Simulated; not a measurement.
`N#C[SiH](Cl)[SiH2]F` + `[AlH2][SH]` → `F[SiH2][S][AlH2]` + `N#C[SiH2]Cl` at 600 K and 1 bar (cleavage of the Si–Si bond).

Computed with an electronic-structure code on PBE0-D4/def2-TZVP structures; ΔE is electronic, products minus reactants. CCSD(T)/CBS adds triple-zeta CCSD(T) − MP2 to the extrapolated MP2 energy (def2 sets, frozen cores). This one scheme is used for every species. One conformer a species, not always the lowest.

```json
{"species": "`N#C[SiH](Cl)[SiH2]F`", "CCSD(T)/CBS energy (Eh)": "-1232.38364", "H − E (kJ/mol)": "172.1", "S (J/(mol·K))": "493.0"}
{"species": "`[AlH2][SH]`", "CCSD(T)/CBS energy (Eh)": "-641.61836", "H − E (kJ/mol)": "94.5", "S (J/(mol·K))": "317.9"}
{"species": "`F[SiH2][S][AlH2]`", "CCSD(T)/CBS energy (Eh)": "-1031.18703", "H − E (kJ/mol)": "152.7", "S (J/(mol·K))": "432.6"}
{"species": "`N#C[SiH2]Cl`", "CCSD(T)/CBS energy (Eh)": "-842.84721", "H − E (kJ/mol)": "114.3", "S (J/(mol·K))": "369.0"}
```

H − E and S are ideal-gas, rigid-rotor, harmonic terms from PBE0-D4/def2-TZVP, for one conformer and one mirror image of each species. 1 Eh = 2625.50 kJ/mol, R = 8.31446 J/(mol·K).

**Question.** By hand: ΔE, ΔH, ΔS and ΔG.

**Answer.** ΔE = (-1031.18703) + (-842.84721) − (-1232.38364) − (-641.61836) = -0.03224 Eh = -84.6 kJ/mol. Δ(H − E) = 152.7 + 114.3 − 172.1 − 94.5 = 0.4, so ΔH = -84.2 kJ/mol. ΔS = 432.6 + 369.0 − 493.0 − 317.9 = -9.3 J/(mol·K). ΔG = -84.2 − 600 × (-9.3)/1000 = -78.6 kJ/mol.

**Question.** By hand: the equilibrium constant, and the temperature at which ΔG would vanish if ΔH and ΔS stayed fixed.

**Answer.** log₁₀ K = −ΔG/(RT ln 10) = 6.8. ΔG = 0 at ΔH/ΔS = 9054 K, far beyond where these terms or the molecules hold.

The number of gas molecules stays the same, so ΔS is small and ΔH decides. A doubt of 5 kJ/mol in ΔE shifts log₁₀ K by 0.4 here. Other conformers and mirror images would add mixing entropy, several J/(mol·K) or more a flexible species. Modes under 60 cm⁻¹, often nearly free rotors, make the harmonic entropy too high. These are equilibria of isolated gas molecules and say nothing of rates. Largest T1 diagnostic: 0.012 (customary marks: 0.02 for closed shells, 0.045 for open ones).

Wall times of runs on species here (5 to 9 atoms): PBE0-D4/def2-TZVP relaxation (4 runs), 9 to 48 s each; PBE0-D4/def2-TZVP vibrational analysis (4 runs), 32 s to 2.9 min each. They ran on 2 to 4 threads of Arm Neoverse V1 (where recorded). Some hosts were shared, and the program was a development build.
